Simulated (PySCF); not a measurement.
Isomers of C8H14Ge, mass 184.031 u with the commonest isotopes. Level of theory: PBE0-D3(BJ)/def2-SVP geometry optimisation, gas phase in PySCF. One conformer each, none proved a minimum here; rigid rotors.

Question: Order these by out-of-plane moment Σ m c² = (Ia + Ib − Ic)/2, largest first.
A. `[CH:1]1=[C:2]([CH:3]2[CH2:4][CH2:5][CH2:6]2)[CH2:7][GeH2:8][CH2:9]1` with C1–C2–C3–C4 -11°, C2–C3–C4–C5 -143°, C3–C4–C5–C6 20°, C4–C5–C6–C3 -19°, C1–C2–C7–Ge8 3°
B. `[CH:1]#[C:2][Ge@@H:3]1[CH2:4][CH2:5][CH2:6][C@@H:7]([CH3:8])[CH2:9]1` with C2–Ge3–C4–C5 -159°, Ge3–C4–C5–C6 54°, C4–C5–C6–C7 -67°, C5–C6–C7–C8 -61°
C. `[CH3:1][C:2]#[C:3][CH:4]1[CH2:5][CH2:6][GeH2:7][CH2:8][CH2:9]1` with C3–C4–C5–C6 -170°, C4–C5–C6–Ge7 -56°, C5–C6–Ge7–C8 43°, C6–Ge7–C8–C9 -43°

Answer: B (65.04 u·Å²), A (25.19 u·Å²), C (23.86 u·Å²).

Question: Order these by radius of gyration √(Σ m r²/M), smallest first.
A. `[CH3:1][C:2]#[C:3][CH:4]1[CH2:5][CH2:6][GeH2:7][CH2:8][CH2:9]1` with C3–C4–C5–C6 -170°, C4–C5–C6–Ge7 -56°, C5–C6–Ge7–C8 43°, C6–Ge7–C8–C9 -43°
B. `[CH:1]1=[C:2]([CH:3]2[CH2:4][CH2:5][CH2:6]2)[CH2:7][GeH2:8][CH2:9]1` with C1–C2–C3–C4 -11°, C2–C3–C4–C5 -143°, C3–C4–C5–C6 20°, C4–C5–C6–C3 -19°, C1–C2–C7–Ge8 3°
C. `[CH:1]#[C:2][Ge@@H:3]1[CH2:4][CH2:5][CH2:6][C@@H:7]([CH3:8])[CH2:9]1` with C2–Ge3–C4–C5 -159°, Ge3–C4–C5–C6 54°, C4–C5–C6–C7 -67°, C5–C6–C7–C8 -61°

Answer: C (2.050 Å), B (2.411 Å), A (2.559 Å).

Question: Order these by dipole moment, smallest first.
A. `[CH3:1][C:2]#[C:3][CH:4]1[CH2:5][CH2:6][GeH2:7][CH2:8][CH2:9]1` with C3–C4–C5–C6 -170°, C4–C5–C6–Ge7 -56°, C5–C6–Ge7–C8 43°, C6–Ge7–C8–C9 -43°
B. `[CH:1]1=[C:2]([CH:3]2[CH2:4][CH2:5][CH2:6]2)[CH2:7][GeH2:8][CH2:9]1` with C1–C2–C3–C4 -11°, C2–C3–C4–C5 -143°, C3–C4–C5–C6 20°, C4–C5–C6–C3 -19°, C1–C2–C7–Ge8 3°
C. `[CH:1]#[C:2][Ge@@H:3]1[CH2:4][CH2:5][CH2:6][C@@H:7]([CH3:8])[CH2:9]1` with C2–Ge3–C4–C5 -159°, Ge3–C4–C5–C6 54°, C4–C5–C6–C7 -67°, C5–C6–C7–C8 -61°

Answer: B (0.56 D), A (0.76 D), C (1.02 D).

```
                             SMILES  point group  Ia (u·Å²)  Ib (u·Å²)  Ic (u·Å²)      κ  μa (D)  μb (D)  μc (D)
      C1=C(C2CCC2)[CH2][GeH2][CH2]1           C1     152.40     942.21    1044.23  -0.96    0.54    0.01    0.15
          CC#CC1C[CH2][GeH2][CH2]C1            –     151.79    1077.46    1181.53  -0.97    0.72    0.00    0.22
C#[C][Ge@@H]1[CH2]CC[C@@H](C)[CH2]1           C1     222.03     616.70     708.65  -0.86    0.89    0.17    0.47
```

Run times: 3 timed runs behind this (PBE0-D3(BJ)/def2-SVP geometry optimisation; inputs of 23 atoms) took 4.2 to 5.6 min of wall time each, on one thread of various Arm Neoverse and Intel Xeon processors. The hosts were shared, so the times are rough.
